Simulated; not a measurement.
Ionisation ladder of cobalt, from Co I to Co XXII. Each ion is in the ground configuration listed by NIST, and IE = E(next ion) - E(this ion). Method: Dirac Kohn-Sham, exchange-only PBE, spin-unpolarised, spherical densities, finite nucleus; open shells fill j = l - 1/2 first; Fermi nuclear charge, rms radius 3.7875 fm; computed with a radial shooting solver on a logarithmic mesh with Libxc functionals.

| species | configuration | IE, Delta-SCF (eV) | -e(HOMO) (eV) | HOMO | IE, NIST (eV) | kind | error (eV) |
|---|---|---|---|---|---|---|---|
| Co I | [Ar] 3d7 4s2 | 6.360 | 4.808 | 4s1/2 | 7.881 | exp. | -1.521 |
| Co II | [Ar] 3d8 | 18.324 | 11.347 | 3d5/2 | 17.084 | exp. | +1.240 |
| Co III | [Ar] 3d7 | 34.645 | 25.929 | 3d5/2 | 33.5 | semi-emp. | +1.145 |
| Co IV | [Ar] 3d6 | 53.975 | 43.856 | 3d5/2 | 51.3 | semi-emp. | +2.705 |
| Co V | [Ar] 3d5 | 75.835 | 64.512 | 3d5/2 | 79.5 | semi-emp. | -3.665 |
| Co VI | [Ar] 3d4 | 100.23 | 87.798 | 3d3/2 | 102.0 | semi-emp. | -1.8 |
| Co VII | [Ar] 3d3 | 126.41 | 112.99 | 3d3/2 | 128.9 | semi-emp. | -2.5 |
| Co VIII | [Ar] 3d2 | 154.51 | 140.15 | 3d3/2 | 158 | semi-emp. | -3.3 |
| Co IX | [Ar] 3d1 | 184.41 | 169.16 | 3d3/2 | 186.1 | exp. | -1.7 |
| Co X | [Ar] | 274.00 | 258.60 | 3p3/2 | 275.4 | semi-emp. | -1.4 |
| Co XI | [Ne] 3s2 3p5 | 305.37 | 289.54 | 3p3/2 | 305.3 | semi-emp. | 0.0 |
| Co XII | [Ne] 3s2 3p4 | 337.57 | 321.33 | 3p3/2 | 336.1 | semi-emp. | +1.5 |
| Co XIII | [Ne] 3s2 3p3 | 370.54 | 353.93 | 3p3/2 | 379 | semi-emp. | -8.0 |
| Co XIV | [Ne] 3s2 3p2 | 407.27 | 390.20 | 3p1/2 | 410 | semi-emp. | -2.7 |
| Co XV | [Ne] 3s2 3p1 | 441.79 | 424.44 | 3p1/2 | 441 | semi-emp. | +0.7 |
| Co XVI | [Ne] 3s2 | 512.18 | 495.07 | 3s1/2 | 512.0 | semi-emp. | +0.2 |
| Co XVII | [Ne] 3s1 | 546.75 | 529.35 | 3s1/2 | 546.59 | semi-emp. | +0.2 |
| Co XVIII | [Ne] | 1398.1 | 1347.2 | 2p3/2 | 1397.2 | exp. | +0.9 |
| Co XIX | [He] 2s2 2p5 | 1501.8 | 1449.6 | 2p3/2 | 1505 | exp. | -2.7 |
| Co XX | [He] 2s2 2p4 | 1607.9 | 1554.5 | 2p3/2 | 1606 | semi-emp. | +1.9 |
| Co XXI | [He] 2s2 2p3 | 1716.3 | 1661.7 | 2p3/2 | 1724 | semi-emp. | -7.7 |
| Co XXII | [He] 2s2 2p2 | 1845.4 | 1789.2 | 2p1/2 | 1844 | semi-emp. | +1.4 |

Reference values: NIST Atomic Spectra Database (exp. = measured, semi-emp. = semi-empirical, theory = theoretical value adopted there). Errors are taken from the NIST values before rounding. The ionisation energy per charge of the ion left behind rises most, in proportion, at Co XVIII ([Ne]), from 32.162 to 77.675 eV. Against the entries that are not theoretical the mean signed error is -0.8 % and the largest -19.3 %. Spin polarisation and multiplet splitting are left out, so open shells lie too high by an amount that depends on their filling.

Beside tabulated values, note that spin-unpolarised runs miss the spin-polarisation part of the exchange energy of open shells.

Run times: 23 timed runs behind this needed 0.03 to 0.1 s of wall time each (median 0.06 s), on one thread (processor not recorded).
